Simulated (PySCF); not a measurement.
A run for PySCF: R-B3LYP/6-31G* on BFH2 (SMILES BF) with ghost functions.

```python
from pyscf import gto, scf, dft, mp
from pyscf.data.elements import chemcore

mol = gto.M(
    atom='''
    B    -0.12648168   -0.37308079    1.43733706
    F     0.93690420    0.37918232    0.92206819
    H    -1.22100995    0.09350058    1.20949699
    H    -0.02571032   -1.56617162    1.25309006
    ghost-N    0.05793109   -0.19654714    3.09406499
    ghost-H    0.00767695    0.78687253    3.34807106
    ghost-H    0.96514014   -0.55219767    3.38493113
    ghost-H   -0.66638814   -0.70056836    3.59764570
    ''',
    basis='6-31g*',
    cart=True,
    charge=0, spin=0, verbose=3, max_memory=1800)
mf = dft.RKS(mol, xc='b3lyp')
mf.conv_tol = 1e-8
mf.max_cycle = 100
mf.kernel()
if not mf.converged:
    mf = mf.newton().run(mf.mo_coeff, mf.mo_occ)
```

Problem. What total energy does the run end on?

Solution. -125.9035 hartree.
